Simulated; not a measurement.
Zero-point energy: PBE against PBE0 for 22 period-4 main-group species (kcal/mol; each level at its own relaxed geometries; where no basis is named, def2-TZVP; DFT functionals carry a dispersion term only where D3 is named).

| species | quantity | PBE | PBE0 | PBE − PBE0 |
|---|---|---|---|---|
| Ge(CH3)3(OH), singlet | harmonic zero-point energy | 74.96 | 77.23 | -2.27 |
| C3H10Ge (SMILES C[CH2][GeH2][CH3]), singlet | harmonic zero-point energy | 71.53 | 73.72 | -2.18 |
| [C3H9Ge]+ (SMILES C[C+](C)[GeH3]), singlet | harmonic zero-point energy | 61.82 | 63.88 | -2.07 |
| C3H10Ga2 (SMILES [CH3][GaH][C@@H](C)[GaH2]), singlet | harmonic zero-point energy | 66.51 | 68.56 | -2.05 |
| C3H9Ga (SMILES CC[CH2][GaH2]), singlet | harmonic zero-point energy | 64.45 | 66.47 | -2.01 |
| GeF(CH3)3, singlet | harmonic zero-point energy | 68.18 | 70.19 | -2.01 |
| C2H10Ge2 (SMILES [CH3][GeH2][CH2][GeH3]), singlet | harmonic zero-point energy | 62.31 | 64.30 | -1.98 |
| C3H8Ga2, [CH2]1[CH2][GaH][CH2][GaH]1 (C1), singlet | harmonic zero-point energy | 55.72 | 57.54 | -1.82 |
| C2H8Ge2 (SMILES [GeH3]/[CH]=[CH]/[GeH3]), singlet | harmonic zero-point energy | 47.64 | 49.36 | -1.72 |
| C3H6Ge (SMILES C#C[CH2][GeH3]), singlet | harmonic zero-point energy | 42.12 | 43.67 | -1.55 |
| C2H6GaN (SMILES C=[C](N)[GaH2]), singlet | harmonic zero-point energy | 43.68 | 45.20 | -1.53 |
| GeF2(CH3)2, singlet | harmonic zero-point energy | 47.43 | 48.91 | -1.48 |
| C2H6Ge2 (SMILES [GeH3][GeH]1[CH]=[CH]1), singlet | harmonic zero-point energy | 36.73 | 38.16 | -1.44 |
| C3H5Ga (SMILES [GaH2][CH]1C=C1), singlet | harmonic zero-point energy | 35.57 | 36.91 | -1.34 |
| Ge2H6Si2, bonds 1 Ge–Ge, 2 Ge–H, 4 Ge–Si, 4 H–Si (Cs), singlet | harmonic zero-point energy | 29.80 | 30.98 | -1.18 |
| GeH5Si2 (charge +1), bonds 2 Ge–Si, 6 H–Si, 1 Si–Si (C2v), singlet | harmonic zero-point energy | 24.77 | 25.77 | -1.00 |
| C2H4Ge (SMILES C#[C][GeH3]), singlet | harmonic zero-point energy | 25.37 | 26.34 | -0.97 |
| GeF3(CH3), singlet | harmonic zero-point energy | 26.69 | 27.61 | -0.93 |
| GeCl3(CH3), singlet | harmonic zero-point energy | 24.99 | 25.80 | -0.81 |
| C2H4Ga2 (SMILES [GaH2][C]#[C][GaH2]), singlet | harmonic zero-point energy | 21.70 | 22.47 | -0.76 |
| GeF2Cl2, singlet | harmonic zero-point energy | 4.60 | 4.89 | -0.29 |
| GeFCl3, singlet | harmonic zero-point energy | 4.01 | 4.25 | -0.25 |

Over these rows PBE lies above PBE0 in 0 and below it in 22. Mean signed difference -1.44 kcal/mol (median -1.50), mean absolute 1.44 kcal/mol. Range: -2.27 (Ge(CH3)3(OH), singlet) to -0.25 (GeFCl3, singlet); the mean absolute value is 3.3 % of the mean PBE0 value.

PBE0 is itself an approximate functional, so these are differences between two approximations. How the rows were picked: each rests on the lowest structure that PBE0 found for a species, here main-group singlets alone, and only if it has the bonds drawn (isomer and cluster sets apart). 108 such values of this class stand on points that pass the checks (modes over 15 cm⁻¹, clear bonding, no singlet with degenerate open orbitals and, where defined, T1 under 0.022 for singlets or 0.03 for open shells and <S²> within 0.1 of the pure value); species with a large T1 in CCSD(T) are not taken. For 105 of them PBE reaches like points (same bonds, angles within 12°, torsions within 30°, angle sums at three-coordinate atoms within 8°) that pass too; the other 3 are left out, so the spread may be understated. These 22, one a species, are a random draw from those not tabulated elsewhere. Differences are taken before rounding.

C2H6GaN (SMILES C=[C](N)[GaH2]), singlet, C3H5Ga (SMILES [GaH2][CH]1C=C1), singlet: The multiplicity was held at 1; other spin states were not compared, and one may lie lower.
